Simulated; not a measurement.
The multiplicity was assumed; other spin states weren't computed. def2 core potentials replace the inner electrons of Y.

Species: CpY(cot) (charge 0, multiplicity 1).

Level of theory: r2SCAN-D4/def2-SVP. No frequencies were computed at this level.

Input:
```yaml
crystal:
  periodic: [false, false, false]
  atoms:
    - { symbol: Y, position_ang: [-0.001545, -0.002404, 0.126935] }
    - { symbol: C, position_ang: [1.20899, -0.002224, 2.262531] }
    - { symbol: H, position_ang: [2.282867, -0.004659, 2.403346] }
    - { symbol: C, position_ang: [0.378143, 1.147346, 2.261958] }
    - { symbol: H, position_ang: [0.712452, 2.16793, 2.402396] }
    - { symbol: C, position_ang: [-0.971952, 0.712492, 2.264336] }
    - { symbol: H, position_ang: [-1.838657, 1.34599, 2.407635] }
    - { symbol: C, position_ang: [-0.975567, -0.706012, 2.266675] }
    - { symbol: H, position_ang: [-1.845446, -1.334551, 2.412448] }
    - { symbol: C, position_ang: [0.372422, -1.14767, 2.26543] }
    - { symbol: H, position_ang: [0.701892, -2.169301, 2.409536] }
    - { symbol: C, position_ang: [1.85274, 0.001139, -1.443446] }
    - { symbol: H, position_ang: [2.940408, 0.001891, -1.487365] }
    - { symbol: C, position_ang: [1.308681, 1.311961, -1.445819] }
    - { symbol: H, position_ang: [2.07719, 2.081429, -1.491999] }
    - { symbol: C, position_ang: [-0.002705, 1.853894, -1.444202] }
    - { symbol: H, position_ang: [-0.003865, 2.941458, -1.489184] }
    - { symbol: C, position_ang: [-1.313532, 1.309609, -1.441253] }
    - { symbol: H, position_ang: [-2.083275, 2.078163, -1.483499] }
    - { symbol: C, position_ang: [-1.855677, -0.002025, -1.444102] }
    - { symbol: H, position_ang: [-2.943313, -0.002729, -1.488358] }
    - { symbol: C, position_ang: [-1.311677, -1.312825, -1.449336] }
    - { symbol: H, position_ang: [-2.080107, -2.082247, -1.498189] }
    - { symbol: C, position_ang: [-0.000223, -1.854848, -1.448539] }
    - { symbol: H, position_ang: [0.000836, -2.942265, -1.496495] }
    - { symbol: C, position_ang: [1.31064, -1.310607, -1.443857] }
    - { symbol: H, position_ang: [2.080382, -2.078937, -1.487683] }
basis:
  gaussian: { orbitals: def2-svp }
hamiltonian:
  xc: r2scan
  dispersion: d4
relax:
  max_steps: 150
```

Output:

```
Functional definition: r2SCAN
3097 factors; their error is unknown
mean field evaluation 1: about -14696.3720 eV, gradient 9.2e1 eV
mean field evaluation 2: about -14673.3200 eV, gradient 1.3e2 eV
mean field evaluation 4: about -14719.6463 eV, gradient 9.3e0 eV
mean field evaluation 8: about -14719.9027 eV, gradient 3.9e-1 eV
mean field evaluation 16: about -14719.7242 eV, gradient 2.4e-3 eV
mean field -14719.72423766 eV, -540.9398883465 hartree, gradient 7.8e-5 eV, S^2 0.000000; 0 other end points of the search recorded, 0 dependent functions left out
reference -14719.72426574 eV, -540.9398893784 hartree; 51, 51 occupied and 227, 227 virtual orbitals, 3097 factors
relax step   1: F+E_penalty+E_count = -14719.99414241 eV  Δ(F+E_penalty+E_count) = +0.000e0 eV  max|allowed force component| = 9.713e-1 eV/Å  Δτ_max = 0.0000 Å  (35 SCF iters, accepted)
these checks for a lower state are left out or cut short: starts, cluster_reference, orbital_swaps, neighbouring_geometries, increment
3097 factors; their error is unknown
mean field -14720.38060098 eV, -540.9640092539 hartree, gradient 1.4e-5 eV, S^2 0.000000; 0 other end points of the search recorded, 0 dependent functions left out
reference -14720.38062884 eV, -540.9640102776 hartree; 51, 51 occupied and 227, 227 virtual orbitals, 3097 factors
relax step   2: F+E_penalty+E_count = -14720.63934562 eV  Δ(F+E_penalty+E_count) = -6.452e-1 eV  max|allowed force component| = 6.395e-1 eV/Å  Δτ_max = 0.1948 Å  (37 SCF iters, accepted)
these checks for a lower state are left out or cut short: starts, cluster_reference, orbital_swaps, neighbouring_geometries, increment
3097 factors; their error is unknown
mean field evaluation 32: about -14720.6140 eV, gradient 7.9e-2 eV
mean field -14720.45431953 eV, -540.9667183606 hartree, gradient 1.5e-5 eV, S^2 0.000000; 0 other end points of the search recorded, 0 dependent functions left out
reference -14720.45434803 eV, -540.9667194076 hartree; 51, 51 occupied and 227, 227 virtual orbitals, 3097 factors
relax step   3: F+E_penalty+E_count = -14720.71257415 eV  Δ(F+E_penalty+E_count) = -7.323e-2 eV  max|allowed force component| = 2.433e-1 eV/Å  Δτ_max = 0.0723 Å  (32 SCF iters, accepted)
these checks for a lower state are left out or cut short: starts, cluster_reference, orbital_swaps, neighbouring_geometries, increment
3097 factors; their error is unknown
mean field -14720.46654528 eV, -540.9671676484 hartree, gradient 1.3e-5 eV, S^2 0.000000; 0 other end points of the search recorded, 0 dependent functions left out
reference -14720.46657382 eV, -540.9671686974 hartree; 51, 51 occupied and 227, 227 virtual orbitals, 3097 factors
relax step   4: F+E_penalty+E_count = -14720.72298193 eV  Δ(F+E_penalty+E_count) = -1.041e-2 eV  max|allowed force component| = 2.187e-1 eV/Å  Δτ_max = 0.0336 Å  (33 SCF iters, accepted)
these checks for a lower state are left out or cut short: starts, cluster_reference, orbital_swaps, neighbouring_geometries, increment
3097 factors; their error is unknown
mean field -14720.46855762 eV, -540.9672416005 hartree, gradient 1.4e-5 eV, S^2 0.000000; 0 other end points of the search recorded, 0 dependent functions left out
reference -14720.46858608 eV, -540.9672426466 hartree; 51, 51 occupied and 227, 227 virtual orbitals, 3097 factors
relax step   5: F+E_penalty+E_count = -14720.72607033 eV  Δ(F+E_penalty+E_count) = -3.088e-3 eV  max|allowed force component| = 2.293e-2 eV/Å  Δτ_max = 0.0256 Å  (33 SCF iters, accepted)
these checks for a lower state are left out or cut short: starts, cluster_reference, orbital_swaps, neighbouring_geometries, increment
3097 factors; their error is unknown
mean field -14720.46867474 eV, -540.9672459047 hartree, gradient 1.4e-5 eV, S^2 0.000000; 0 other end points of the search recorded, 0 dependent functions left out
reference -14720.46870321 eV, -540.9672469510 hartree; 51, 51 occupied and 227, 227 virtual orbitals, 3097 factors
relax step   6: F+E_penalty+E_count = -14720.72611075 eV  Δ(F+E_penalty+E_count) = -4.042e-5 eV  max|allowed force component| = 5.022e-3 eV/Å  Δτ_max = 0.0018 Å  (34 SCF iters, accepted)
3097 factors; their error is unknown
mean field evaluation 64: about -14720.4687 eV, gradient 1.4e-5 eV
mean field -14720.46867474 eV, -540.9672459047 hartree, gradient 1.4e-5 eV, S^2 0.000000; 1 other end points of the search recorded, 0 dependent functions left out
reference -14720.46870321 eV, -540.9672469510 hartree; 51, 51 occupied and 227, 227 virtual orbitals, 3097 factors
Total energy: -14720.72613922 eV, -540.9767075497 hartree
Atom 0 at    -0.000863    -0.001524     0.125782 Å, force     0.000081     0.000081     0.005022 eV/Å
Atom 1 at     1.211984    -0.002183     2.459312 Å, force    -0.001648     0.001145    -0.000352 eV/Å
Atom 2 at     2.303919    -0.004808     2.476612 Å, force    -0.000096    -0.000030     0.000262 eV/Å
Atom 3 at     0.378865     1.150405     2.459431 Å, force     0.000329    -0.002022    -0.002867 eV/Å
Atom 4 at     0.718855     2.188062     2.476774 Å, force    -0.000086    -0.000068    -0.000138 eV/Å
Atom 5 at    -0.974727     0.714243     2.461234 Å, force     0.001057    -0.001279     0.004196 eV/Å
Atom 6 at    -1.856520     1.358218     2.480352 Å, force     0.000070    -0.000103     0.000970 eV/Å
Atom 7 at    -0.978181    -0.707936     2.463133 Å, force     0.001688     0.000635    -0.004969 eV/Å
Atom 8 at    -1.863105    -1.347556     2.484061 Å, force     0.000107     0.000067    -0.000642 eV/Å
Atom 9 at     0.373288    -1.150715     2.461340 Å, force    -0.001593     0.001241     0.002556 eV/Å
Atom 10 at     0.708219    -2.189987     2.480668 Å, force    -0.000054     0.000120     0.000647 eV/Å
Atom 11 at     1.854699     0.001061    -1.594340 Å, force     0.002202     0.000006    -0.000545 eV/Å
Atom 12 at     2.945953     0.001836    -1.510027 Å, force     0.000200    -0.000013    -0.000324 eV/Å
Atom 13 at     1.310057     1.313103    -1.593389 Å, force     0.001158     0.001824    -0.000550 eV/Å
Atom 14 at     2.081084     2.085263    -1.508089 Å, force     0.000290    -0.000122    -0.000085 eV/Å
Atom 15 at    -0.002738     1.855701    -1.592593 Å, force     0.000689     0.002176    -0.000548 eV/Å
Atom 16 at    -0.003514     2.946870    -1.507028 Å, force    -0.000411     0.000163    -0.000187 eV/Å
Atom 17 at    -1.314820     1.311066    -1.592661 Å, force    -0.001895     0.001162    -0.000537 eV/Å
Atom 18 at    -2.087022     2.082020    -1.507274 Å, force     0.000048     0.000311    -0.000236 eV/Å
Atom 19 at    -1.857434    -0.001765    -1.593833 Å, force    -0.001987     0.000039    -0.000513 eV/Å
Atom 20 at    -2.948673    -0.002672    -1.509011 Å, force    -0.000056     0.000008     0.000147 eV/Å
Atom 21 at    -1.312812    -1.313763    -1.594843 Å, force    -0.001850    -0.001194    -0.000316 eV/Å
Atom 22 at    -2.083852    -2.086042    -1.510928 Å, force     0.000110    -0.000267    -0.000045 eV/Å
Atom 23 at     0.000100    -1.856408    -1.595616 Å, force     0.000721    -0.002089    -0.000435 eV/Å
Atom 24 at     0.000973    -2.947736    -1.512089 Å, force    -0.000401    -0.000092     0.000035 eV/Å
Atom 25 at     1.312075    -1.311815    -1.595494 Å, force     0.001055    -0.001831    -0.000575 eV/Å
Atom 26 at     2.084288    -2.082941    -1.511582 Å, force     0.000270     0.000132     0.000028 eV/Å
Dipole moment:    -0.000379    -0.000882     0.249027 e Å
```

Cost: roughly 4 core-minutes.
